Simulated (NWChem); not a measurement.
```json
[
 {"": "A", "SMILES": "O[Te]S", "formula": "H2TeSO", "geometry optimised at": "PBE0/def2-SVP"},
 {"": "B", "SMILES": "[GeH3][Be][I]", "formula": "BeGeH3I", "geometry optimised at": "PBE0/def2-SVP"},
 {"": "C", "SMILES": "[Mg]([CH3])[SiH3]", "formula": "CH6MgSi", "geometry optimised at": "B3LYP/6-31G* (spherical d)"},
 {"": "D", "SMILES": "N[Te]I", "formula": "NH2TeI", "geometry optimised at": "PBE0/def2-SVP"}
]
```

Rank by dipole moment, lowest first, as NWChem gives it at B3LYP/def2-SVP; def2 core potentials past Kr. Flexible species stand in one conformer each, which need not be the lowest.

B (0.38 D), A (0.86 D), C (1.29 D), D (1.80 D)
